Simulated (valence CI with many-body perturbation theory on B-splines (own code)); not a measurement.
**Es¹⁷⁺: E2, M1 decay**

Level of theory: valence CI with perturbative core correlation (CI+MBPT): four valence electrons over a frozen Dirac-Fock core [Xe] 4f14 5d10, a basis of 7 s, 7 p, 7 d, 7 f, 4 g, 2 h functions for each j, with the one-electron correlation potential Σ1, the two-electron term Σ2, the three-electron term Σ3, Breit, model QED; selected CI, second order for the rest, scaled by the run's own slope (own B-spline code, finite nucleus).

No measured levels were compared; by estimate terms of the open shell hold to a few per cent of their energy, and close levels can change places; configurations with another count of f electrons can be misplaced by thousands of cm⁻¹.

Lines 51 to 100 of 120 in falling wavelength, among levels below 491810 cm⁻¹, chosen from the decays that carry over 1 % of a level's rate. Wavelengths and rates use the calculated energies, so an error of 2000 cm⁻¹ moves a line at 1991 Å by 4 % and its rate by three times that or more. Electric multipoles are in the length gauge, E1 and E2 with the static RPA response of the core. Weak lines are less certain than strong ones. Lines between different terms over intervals too small for the method are left out, as are lines whose strength nearly cancels.

Levels are named by their leading jj configuration (3d3/2^4 stands for four electrons in 3d with j = 3/2), which in mixed levels can hold well under half, so a name can repeat and another be missing. Letters in brackets count levels of one name in rising energy.

```csv
λ vac (Å),Upper,Lower,Type,A (s⁻¹),Branch %
1991,(5f5/2 5f7/2^2 6s) J=8 [b],(5f5/2 5f7/2^2 6s) J=7 [a],M1,4.07e+01,14.8
1734,(5f7/2^2 6s^2) J=0,(5f5/2 5f7/2 6s^2) J=1,M1,9.65e+02,95.9
1719,(5f7/2 6s^2 6p1/2) J=4,(5f5/2^2 6s^2) J=4,M1,6.98e+00,1.4
1666,(6s^2 6p1/2^2) J=0,(5f5/2^2 6s^2) J=2,E2,9.71e-01,1.7
1650,(5f7/2^2 6s^2) J=2,(5f5/2^2 6s^2) J=2,M1,5.58e+00,1.6
1563,(5f7/2^2 6s^2) J=0,(5f5/2 5f7/2 6s^2) J=2,E2,2.44e+01,2.4
1359,(5f7/2^2 6s^2) J=0,(5f5/2 6s^2 6p1/2) J=2,E2,1.32e+01,1.3
478.4,(5f5/2 6s^2 6p3/2) J=4,(5f7/2 6s^2 6p1/2) J=4,M1,6.19e+03,2.4
470.4,(5f5/2 6s^2 6p3/2) J=3,(5f5/2 5f7/2 6s^2) J=2,M1,3.59e+03,1.6
463.8,(5f5/2 6s^2 6p3/2) J=4,(5f7/2 6s^2 6p1/2) J=3,M1,4.86e+03,1.9
463.6,(5f7/2 6s^2 6p3/2) J=3,(5f7/2^2 6s^2) J=2,E2,4.98e+03,2.2
455.0,(5f5/2 6s^2 6p3/2) J=2,(5f5/2 5f7/2 6s^2) J=2,E2,7.26e+03,3.3
455.0,(5f5/2 6s^2 6p3/2) J=2,(5f5/2 5f7/2 6s^2) J=2,M1,6.23e+03,2.8
450.8,(5f5/2 6s^2 6p3/2) J=1,(5f5/2 5f7/2 6s^2) J=1,E2,7.42e+03,2.7
450.2,(5f5/2 6s^2 6p3/2) J=3,(5f5/2 6s^2 6p1/2) J=2,M1,3.63e+04,16.3
450.2,(5f5/2 6s^2 6p3/2) J=3,(5f5/2 6s^2 6p1/2) J=2,E2,8.84e+03,4.0
442.5,(5f7/2 6s^2 6p3/2) J=3,(5f7/2 6s^2 6p1/2) J=4,M1,2.08e+04,9.0
442.5,(5f7/2 6s^2 6p3/2) J=3,(5f7/2 6s^2 6p1/2) J=4,E2,8.32e+03,3.6
438.7,(5f7/2 6s^2 6p3/2) J=5,(5f7/2 6s^2 6p1/2) J=4,M1,8.60e+04,38.6
438.7,(5f7/2 6s^2 6p3/2) J=5,(5f7/2 6s^2 6p1/2) J=4,E2,7.43e+03,3.3
438.3,(5f5/2 6s^2 6p3/2) J=1,(5f5/2 5f7/2 6s^2) J=2,M1,8.46e+03,3.1
437.0,(5f5/2 6s^2 6p3/2) J=3,(5f5/2 5f7/2 6s^2) J=3,M1,8.37e+03,3.8
436.7,(5f7/2 6s^2 6p3/2) J=4,(5f7/2 6s^2 6p1/2) J=4,M1,4.26e+04,15.8
436.7,(5f7/2 6s^2 6p3/2) J=4,(5f7/2 6s^2 6p1/2) J=4,E2,1.75e+04,6.5
436.0,(5f5/2 6s^2 6p3/2) J=2,(5f5/2 6s^2 6p1/2) J=2,M1,6.41e+04,29.1
436.0,(5f5/2 6s^2 6p3/2) J=2,(5f5/2 6s^2 6p1/2) J=2,E2,2.39e+03,1.1
434.7,(5f7/2 6s^2 6p3/2) J=5,(5f7/2^2 6s^2) J=6,E2,2.73e+03,1.2
433.3,(5f5/2 6s^2 6p3/2) J=4,(5f5/2 5f7/2 6s^2) J=6,E2,1.38e+04,5.4
432.8,(5f5/2 6s^2 6p3/2) J=3,(5f5/2 5f7/2 6s^2) J=4,E2,8.74e+03,3.9
432.7,(5f7/2 6s^2 6p3/2) J=4,(5f7/2^2 6s^2) J=6,E2,2.56e+04,9.5
429.9,(5f7/2 6s^2 6p3/2) J=3,(5f7/2 6s^2 6p1/2) J=3,M1,7.73e+04,33.5
429.9,(5f7/2 6s^2 6p3/2) J=3,(5f7/2 6s^2 6p1/2) J=3,E2,8.67e+03,3.8
429.1,(5f5/2 6s^2 6p3/2) J=4,(5f5/2 6s^2 6p1/2) J=2,E2,1.38e+04,5.4
427.9,(5f5/2 6s^2 6p3/2) J=3,(5f5/2 6s^2 6p1/2) J=3,M1,5.13e+04,23.0
427.9,(5f5/2 6s^2 6p3/2) J=3,(5f5/2 6s^2 6p1/2) J=3,E2,2.26e+04,10.1
426.7,(5f7/2 6s^2 6p3/2) J=3,(5f7/2^2 6s^2) J=4,E2,2.99e+04,13.0
426.7,(5f7/2 6s^2 6p3/2) J=3,(5f7/2^2 6s^2) J=4,M1,2.72e+03,1.2
426.4,(5f7/2 6s^2 6p3/2) J=5,(5f7/2 6s^2 6p1/2) J=3,E2,2.18e+04,9.8
425.1,(5f5/2 6s^2 6p3/2) J=3,(5f5/2 5f7/2 6s^2) J=5,E2,1.21e+04,5.4
424.5,(5f7/2 6s^2 6p3/2) J=4,(5f7/2 6s^2 6p1/2) J=3,M1,3.85e+04,14.3
424.5,(5f7/2 6s^2 6p3/2) J=4,(5f7/2 6s^2 6p1/2) J=3,E2,1.12e+04,4.1
423.6,(5f5/2 6s^2 6p3/2) J=2,(5f5/2 5f7/2 6s^2) J=3,E2,2.53e+04,11.5
423.6,(5f5/2 6s^2 6p3/2) J=2,(5f5/2 5f7/2 6s^2) J=3,M1,3.42e+03,1.6
423.2,(5f7/2 6s^2 6p3/2) J=5,(5f7/2^2 6s^2) J=4,M1,1.15e+04,5.2
423.2,(5f7/2 6s^2 6p3/2) J=5,(5f7/2^2 6s^2) J=4,E2,3.47e+03,1.6
420.7,(5f5/2 6s^2 6p3/2) J=1,(5f5/2 6s^2 6p1/2) J=2,M1,8.73e+04,31.5
420.7,(5f5/2 6s^2 6p3/2) J=1,(5f5/2 6s^2 6p1/2) J=2,E2,9.72e+03,3.5
419.7,(5f5/2 6s^2 6p3/2) J=2,(5f5/2 5f7/2 6s^2) J=4,E2,8.44e+03,3.8
417.1,(5f5/2 6s^2 6p3/2) J=4,(5f5/2 5f7/2 6s^2) J=3,M1,1.83e+04,7.1
415.1,(5f5/2 6s^2 6p3/2) J=2,(5f5/2 6s^2 6p1/2) J=3,M1,2.06e+04,9.3
```

Time and hardware: the run behind this took 5.1 min on one thread of Intel Xeon at 2.3 GHz. The host was shared with other jobs.
